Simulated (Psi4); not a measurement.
Someone meant to run CAM-B3LYP/def2-SVP (Psi4) on C4CoO4 (SMILES [O+]#[C-]->[Co](<-[C-]#[O+])(<-[C-]#[O+])<-[C-]#[O+]), doublet, geometry from GFN2-xTB (such geometries of metal compounds can be far from the true shape) (the multiplicity is a formal guess).

Here is a job for Psi4.
```
memory 2 GB

molecule {
0 2
  Co   -0.00000000    0.00000000   -0.00000000
  O     1.34380130    1.24503415   -2.27102784
  C     0.86099741    0.75018521   -1.36126207
  O    -0.10742565   -1.32367666    2.59804143
  C    -0.01698677   -0.80387044    1.58449758
  O    -0.43982013   -2.49503246   -1.44735991
  C    -0.31409387   -1.50642719   -0.88834170
  O    -0.79655552    2.57367497    1.12034632
  C    -0.52991678    1.56011242    0.66510619

set basis def2-svp
set reference uks

energy('cam-b3lyp')
print_variables()
```

The log (banner, timings and long lists left out):

```
Traceback (most recent call last):
  File "psi4", line 375, in <module>

  File "<string>", line 15
SyntaxError: '{' was never closed

!--------------------------------!
!                                !
!  '{' was never closed          !
!                                !
!--------------------------------!
```

### Question
Diagnose this run.

### Answer
The molecule block isn't closed. The program stops before any SCF cycle: `SyntaxError: '{' was never closed`. Mend: close it with }.
```diff
+}
```
The mended run converges to -1835.49963 Eh.
